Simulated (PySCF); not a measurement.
Species: C₇H₁₃BO₂.
Structure used (PBE0-D3(BJ)/def2-SVP), in Å, numbered top down from 1:
```xyz
23
C7H13BO2 angstrom
C     -2.7398    0.6918   -1.1567
C     -2.1670    0.5673    0.2465
C     -0.7071    0.2043    0.2550
C      0.1897   -0.0205    1.4929
C      1.1321   -0.2532    0.2782
B      2.6480   -0.6643    0.2636
O      3.3682   -0.4927   -0.8741
O      3.2702   -1.2112    1.3506
C      0.4716    1.0013   -0.3553
C     -0.0462   -1.0573   -0.3506
H     -2.2152    1.4703   -1.7327
H     -3.8084    0.9537   -1.1372
H     -2.6378   -0.2532   -1.7127
H     -2.2965    1.5159    0.7963
H     -2.7233   -0.1965    0.8177
H      0.3977    0.8651    2.1172
H     -0.0520   -0.8998    2.1157
H      4.2758   -0.7981   -0.7648
H      2.6792   -1.2789    2.1063
H      0.7104    1.9690    0.1161
H      0.5164    1.0695   -1.4535
H     -0.2911   -2.0212    0.1264
H     -0.0398   -1.1434   -1.4487
```

NICS = −σ at a ghost point: NICS(0) at the centroid of the ring atoms, NICS(1) 1 Å to either side along the normal of their mean plane, zz for the tensor component along that normal. Level: GIAO CAM-B3LYP/pcSseg-1 (PySCF, non-relativistic, gas phase) on the PBE0-D3(BJ)/def2-SVP geometry, one conformer.

Ring bond lengths (Å): C3–C4 1.545, C4–C5 1.555, C5–C9 1.553, C9–C3 1.548; C3–C4 1.545, C4–C5 1.555, C5–C10 1.559, C10–C3 1.548.

Give the NICS values of each ring in ppm.

| ring | type | NICS(0) | NICS(1), two faces | NICS(1)zz, two faces | rms pucker (Å) | centre to ring atoms, mean (Å) |
| --- | --- | --- | --- | --- | --- | --- |
| C3–C4–C5–C9 | 4-membered carbocycle; formal bonds all single | -10.8 | -29.7 / -4.5 | -20.3 / -2.9 | 0.30 | 1.05 |
| C3–C4–C5–C10 | 4-membered carbocycle; formal bonds all single | -10.7 | -4.6 / -30.0 | -2.7 / -21.2 | 0.31 | 1.05 |

What can be read from them?

- C3–C4–C5–C9: mean NICS(1)zz -11.6 ppm, shielded. C3, C4, C5, C9 have four or more neighbours; no verdict on aromaticity is drawn. The two faces differ by 17.4 ppm, so no symmetry operation interchanges them. NICS(0) lies 6 ppm above the mean NICS(1).
- C3–C4–C5–C10: mean NICS(1)zz -12.0 ppm, shielded. C3, C4, C5, C10 have four or more neighbours; no verdict on aromaticity is drawn. The two faces differ by 18.5 ppm, so no symmetry operation interchanges them. NICS(0) lies 7 ppm above the mean NICS(1).

At the first NICS(1) probe listed for ring C3–C4–C5–C10, 1 Å off the ring, how large is the induced field along the normal in 1 T applied along it?

NICSzz × B0 = -2.7 ppm × 1 T = -3 μT, against the applied field.

List the ring angles.

- C3–C4–C5–C9: C3 87.1°, C4 75.4°, C5 86.6°, C9 75.4°; sum 324.4° against 360° for a flat convex ring.
- C3–C4–C5–C10: C3 87.0°, C4 75.4°, C5 86.2°, C10 75.2°; sum 323.8° against 360° for a flat convex ring.

How do the values depend on the level or the medium?

```json
{"level": "CAM-B3LYP/pcSseg-1, gas", "NICS(0), C3–C4–C5–C9": "-10.8", "mean NICS(1)zz, C3–C4–C5–C9": "-11.6", "NICS(0), C3–C4–C5–C10": "-10.7", "mean NICS(1)zz, C3–C4–C5–C10": "-12.0"}
{"level": "PBE0/pcSseg-1, gas", "NICS(0), C3–C4–C5–C9": "-11.0", "mean NICS(1)zz, C3–C4–C5–C9": "-11.4", "NICS(0), C3–C4–C5–C10": "-11.0", "mean NICS(1)zz, C3–C4–C5–C10": "-11.8"}
{"level": "PBE0/pcSseg-1, IEF-PCM chloroform", "NICS(0), C3–C4–C5–C9": "-11.0", "mean NICS(1)zz, C3–C4–C5–C9": "-11.4", "NICS(0), C3–C4–C5–C10": "-10.9", "mean NICS(1)zz, C3–C4–C5–C10": "-11.9"}
{"level": "PBE0/pcSseg-1, IEF-PCM water", "NICS(0), C3–C4–C5–C9": "-11.0", "mean NICS(1)zz, C3–C4–C5–C9": "-11.4", "NICS(0), C3–C4–C5–C10": "-10.9", "mean NICS(1)zz, C3–C4–C5–C10": "-11.9"}
```

The geometry is the same throughout; the continuum's cavity takes Bondi-type radii × 1.2.

Wall times with 23 atoms in the input: PBE0/pcSseg-1 NMR shielding (3 runs), 39 to 41 s each; CAM-B3LYP/pcSseg-1 NMR shielding, 53 s. They ran on one thread of Arm Neoverse V2. This isn't a like-for-like benchmark. The machines were shared with other jobs, which can slow a run.
